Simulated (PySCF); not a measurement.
In(Cl)3(NH3) (Cl₃H₃InN), SMILES N.[Cl][In]([Cl])[Cl] (of its parts, which are bonded in the computed structure), neutral, multiplicity 1.

The structure is a stationary point at B3LYP-D3(BJ)/def2-SVP. The structure was generated by enumeration; whether it is a known compound was not checked. The def2 effective core potentials stand for the cores of In; spin–orbit coupling is left out.

Two levels are set side by side: TDA-PBE/def2-SVPD (PySCF) and TDA-ωB97X/def2-SVPD (PySCF). Vertical, same geometry. The lowest singlet is HOMO→LUMO 100 % with PBE and HOMO→LUMO 91 % with the other functional; states are paired by order. Differences are taken from unrounded values.

| quantity | TDA-ωB97X |
|---|---|
| lowest singlet excitation (eV) | 5.92 |
| lowest triplet excitation (TDA) (eV) | 5.55 |

### Question
What does TDA-PBE give, and how far is it from TDA-ωB97X? (Estimate from the structure and the level; the computed values follow.)

### Answer

```json
[
 {"quantity": "lowest singlet excitation (eV)", "TDA-PBE": "4.43", "TDA-PBE minus TDA-ωB97X": "-1.50"},
 {"quantity": "lowest triplet excitation (TDA) (eV)", "TDA-PBE": "4.17", "TDA-PBE minus TDA-ωB97X": "-1.39"}
]
```

Functionals without exact exchange tend to place singlet excitations lower, as here. Differences between two approximate levels are no errors against the true value.

Rough cost on one machine, each run with all the roots and properties that it gave: TDA-ωB97X against TDA-PBE about 5 times.
